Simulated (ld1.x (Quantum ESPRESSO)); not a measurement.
Mn: PAW pseudisation with PBE, scalar-relativistic reference atom.

```json
{
  "Element": "manganese (Mn)",
  "Generator": "ld1.x (Quantum ESPRESSO) 7.5",
  "Type": "PAW",
  "Functional": "PBE",
  "Relativity": "scalar-relativistic",
  "Frozen core": "[Ne]",
  "Valence charge": "15",
  "Reference configuration": "3s2 3p6 3d5 4s2 4p0",
  "Partial waves": "3s (bound): rcut 1.15, rcutus 1.25 bohr; 4s (bound): rcut 1.15, rcutus 1.25 bohr; 3p (bound): rcut 1.80, rcutus 1.95 bohr; 4p (bound, empty): rcut 1.80, rcutus 1.95 bohr; 3d (bound): rcut 1.30, rcutus 1.45 bohr; 3d channel at 3.6 Ry: rcut 1.30, rcutus 1.45 bohr",
  "Local potential": "all-electron potential smoothed inside 1.35 bohr (lloc = -1)",
  "Core correction": "a·sin(br)/r model core, default radius (core density twice the valence density)",
  "Augmentation charge": "PSQ, inside the norm-conserving radii"
}
```

All-electron outer shells of the reference configuration (PBE, scalar-relativistic, ld1.x):

```
shell  level (eV)  outermost node (bohr)  outermost maximum (bohr)
   2s     -743.95                   0.08                      0.23
   2p     -630.19                      –                      0.19
   3s      -85.88                   0.34                      0.74
   3p      -54.59                   0.31                      0.75
   3d       -6.77                      –                      0.76
   4s       -5.11                   1.05                      2.51
   4p       -1.37                   1.16                      3.43
```

(1) Is the overlap operator S = 1 + Σ q|β⟩⟨β| positive definite (Bessel basis up to 400 Ry)?

Results:

(1) No: its lowest eigenvalue is -15.924, in the p channel, so the generalised eigenproblem breaks down once the basis is large enough.

Its largest configuration-test error is -4.8 meV (3s2 3p6 3d5 4s0 4p0). Test run stopped at test 3 of 7 (negative rho).

The ghost test of this file was not conclusive. Its overlap operator is not positive definite in a basis up to 400 Ry (lowest eigenvalue s -0.16, p -15.92), so the file is unfit for use: the generalised eigenproblem breaks down once the basis is large enough, and its test numbers describe a broken file.

Run time: the run behind this took 3 s of wall time on one thread (processor not recorded).
